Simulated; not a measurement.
Reactions of C2H5BSe (`CBC=[Se]`).

Calculated with an electronic-structure code (gas phase, PBE0-D4/def2-TZVP geometries, no zero-point term in ΔE). CCSD(T)/CBS adds triple-zeta CCSD(T) − MP2 to the extrapolated MP2 energy (def2 sets, frozen cores). This one scheme is used for every species, atoms too. Functionals use def2-TZVPP. No spin–orbit coupling; open shells (•) take unrestricted orbitals. Spin–orbit coupling would lower the free atoms: a little for B, C; clearly for Se. Elements past krypton have def2 core potentials. Bonds to Se, Te are less sure, by a few kJ/mol each and by 10 to 20 or more in all where they break to atoms, as the def2 sets lack core-valence functions. Scalar relativity is left out up to krypton. One conformer a species, not always the lowest.

| reaction | HF/CBS(def2) (kJ/mol) | PBE-D4 (kJ/mol) | CCSD(T)/CBS(def2) (kJ/mol) |
| --- | --- | --- | --- |
| `CBC=[Se]` + `NCF` → `CBNCF` + `C=[Se]` | -120 | -88 | -104 |
| `CBC=[Se]` + PH₃ → `CBP` + `C=[Se]` | -7 | 10 | 2 |
| `CBC=[Se]` + NH₃ → `NC=[Se]` + `BC` | -28 | 4 | 14 |
| `CBC=[Se]` + HCl → `CBCl` + `C=[Se]` | -93 | -59 | -71 |
| `CBC=[Se]` + `BNC` → `BN(C)BC` + `C=[Se]` | -81 | -43 | -66 |
| `CBC=[Se]` + `[SiH3]S` → `CBS[SiH3]` + `C=[Se]` | -69 | -53 | -63 |
| `CBC=[Se]` → B• + 2 C• + 5 H• + Se• | 2439 | 3396 | 3302 |
| `CBC=[Se]` + H₂Te → `[Se]=C[TeH]` + `BC` | 38 | 39 | 37 |
| `CBC=[Se]` + `CC(C)CCl` → `CBC(C)C` + `ClCC=[Se]` | 20 | 37 | 32 |
| `CBC=[Se]` + `NBN` → `CBNBN` + `C=[Se]` | -112 | -79 | -96 |

Largest T1 diagnostic: 0.018, for `CBC=[Se]`.

Wall-clock times of runs on species here (2 to 16 atoms): PBE-D4/def2-TZVPP single point (22 runs), 0.25 to 9 s each on 2 to 4 threads; PBE0-D4/def2-TZVP vibrational analysis (20 runs), 1.5 s to 5 min each on 2 to 4 threads, plus one NVIDIA H100 GPU for one of the runs. They ran on various AMD EPYC, Arm Neoverse and Intel Xeon processors (where recorded). Some hosts and some GPUs were shared, so the times are rough. The program was a development build.
